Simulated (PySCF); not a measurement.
A geometry optimisation on `O=COC[C@@H]1OC[C@@]12CO[C@@H]2F`.

Computed with PBE0-D3(BJ)/def2-SVP geometry optimisation, gas phase (PySCF 2.14.0). Start geometry: GFN2-xTB. The input is one job of a driver script: a line of settings, then coordinates in Å.

Input:
```
{"job": {"xc": "PBE0", "basis": "def2-SVP", "d3": "d3bj", "grid": 1, "kind": "geom"}, "charge": 0, "multiplicity": 1}
O      3.242295     0.230543     0.105070
C      2.612153     1.029657     0.728651
O      1.466946     1.591615     0.369368
C      0.926926     1.234550    -0.903277
C      0.399493    -0.201133    -0.932171
O     -0.398223    -0.449444    -2.089603
C     -1.552782    -0.765445    -1.306540
C     -0.780553    -0.532890    -0.009657
C     -0.687927    -1.566876     1.115249
O     -1.141201    -0.594703     2.068774
C     -1.306816     0.390480     1.095446
F     -2.625543     0.720402     0.921924
H      2.899617     1.426060     1.715962
H      0.114241     1.938170    -1.091829
H      1.693706     1.338564    -1.677387
H      1.233254    -0.909149    -0.857219
H     -1.888223    -1.792177    -1.470561
H     -2.376233    -0.069551    -1.483907
H     -1.377797    -2.410418     1.035446
H      0.319671    -1.918126     1.349794
H     -0.781924     1.326814     1.315995
```

Output:
```
step   0  E = -671.62188493  max force = 0.012716
step   1  E = -671.62321343  max force = 0.002903
step   2  E = -671.62306107  max force = 0.007282
step   3  E = -671.62334186  max force = 0.001173
step   4  E = -671.62334524  max force = 0.001892
step   5  E = -671.62337279  max force = 0.001142
step   6  E = -671.62338945  max force = 0.000471
step   7  E = -671.62339579  max force = 0.000465
step   8  E = -671.62341432  max force = 0.000386
step   9  E = -671.62342828  max force = 0.000452
step  10  E = -671.62344378  max force = 0.000335
step  11  E = -671.62345158  max force = 0.000134
optimisation converged
```

Energies in Eh; «max force» is the largest Cartesian gradient component in Eh/bohr.

Q: How much energy does the optimisation release, in kcal/mol?

A: E(step 0) − E(last step) = 0.001567 Eh, which is 1.0 kcal/mol.

Q: Give the first gradient maximum in eV/Å.

A: With 1 Eh/bohr = 51.422 eV/Å, 0.654 eV/Å.

Summary of the converged run: final energy -671.62345 Eh after 11 steps; dipole 0.34 D.

Q: Give the final coordinates.

A: 0.119 Å rms from the input after alignment:
```
atom  x, y, z in Å
O1     3.4363    0.5978    0.3331
C2     2.7025    1.2150    1.0477
O3     1.4505    1.5728    0.7532
C4     0.9578    1.2127   -0.5347
C5     0.5061   -0.2326   -0.5682
O6    -0.1860   -0.5169   -1.7795
C7    -1.3475   -0.9473   -1.0671
C8    -0.7103   -0.6205    0.2796
C9    -0.6591   -1.5796    1.4650
O10   -1.2847   -0.6100    2.3128
C11   -1.4019    0.3137    1.2780
F12   -2.7053    0.5575    0.9616
H13    2.9555    1.5844    2.0627
H14    0.1081    1.8796   -0.7330
H15    1.7328    1.3732   -1.2992
H16    1.3760   -0.8982   -0.4204
H17   -1.5648   -2.0182   -1.2261
H18   -2.2446   -0.3554   -1.3116
H19   -1.2600   -2.4994    1.3626
H20    0.3539   -1.8420    1.8132
H21   -0.9346    1.2840    1.5143
```

The run took about 8 min of CPU time (one thread, shared machine).
Labels such as C1 count atoms from 1, the log's own numbers from 0.
